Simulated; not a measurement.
BH$_{6}$NOSi (`BN[SiH2]O`). Total charge 0; spin multiplicity 1.

```xyz
10

B    -1.6323   -0.0155   -0.6310
N    -0.5876   -0.5426    0.1379
Si    1.1000   -0.1384    0.0073
O     1.6608    0.6789    1.3169
H    -1.3774    0.8013   -1.4696
H    -2.7570   -0.3810   -0.4405
H    -0.8389   -1.2251    0.8409
H     1.9084   -1.3774   -0.0120
H     1.2263    0.6511   -1.2397
H     1.2977    1.5488    1.4900
```

Q: List the harmonic frequencies (cm⁻¹, unscaled) at PBE0-D4/def2-TZVP. (Best estimate.)

A: the program gave: 70, 213, 269, 304, 391, 622, 728, 755, 821, 853, 910, 930, 958, 974, 1020, 1170, 1277, 1406, 2247, 2259, 2568, 2649, 3586, 3920.

Q: Is this a minimum?

A: Yes, all 24 modes are real.

Q: Give the ideal-gas thermochemistry at 298.15 K and 1 bar (rigid rotor, harmonic oscillator; point group C1, symmetry number 1).

A: Zero-point energy 184.8 kJ/mol; H(298) − E = 203.3 kJ/mol; entropy 318.3 J/(mol·K), of which translation 162.7, rotation 104.9, vibration 50.7; G(298) − E = 108.4 kJ/mol. Modes under 100 cm⁻¹ are hindered rotations or soft bends, so the harmonic entropy is rough.

Q: And at 400, 500, 600, 800 and 1000 K?

A: 
```tsv
T (K)	H − E (kJ/mol)	S (J/mol/K)	G − E (kJ/mol)
400	214.2	349.7	74.4
500	226.9	377.8	38.0
600	241.0	403.6	-1.1
800	272.8	449.1	-86.5
1000	307.8	488.1	-180.3
```

Q: Rotational constants (cm⁻¹)?

A: 0.5162, 0.1121, 0.1059.

Wall-clock times of runs on this molecule (10 atoms): PBE0-D4/def2-TZVP relaxation, 25 s; PBE0-D4/def2-TZVP vibrational analysis, 1.7 min. They ran on 2 threads of Arm Neoverse V2. The hosts were shared, and the program was a development build.
